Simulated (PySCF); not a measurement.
The PySCF input:
```python
from pyscf import gto, scf, dft

mol = gto.Mole()
mol.atom = '''
    C    -0.00086561    0.10089553    0.01170220
    H    -0.97847113   -0.31231328   -0.02467531
    H     0.98366479   -0.29305989   -0.04553788
'''
mol.basis = 'def2-tzvp'
mol.spin = 2
mol.verbose = 4
mol.build()

mf = dft.UKS(mol)
mf.xc = 'm062x'
mf.kernel()
```

**Question.** What does this run give for the number of basis functions, <S^2>?

**Answer.** 
```json
{
 "number_of_basis_functions": "43",
 "<S^2>": "2.006"
}
```

These values belong to the state on which the SCF converged, which isn't shown to be the lowest.
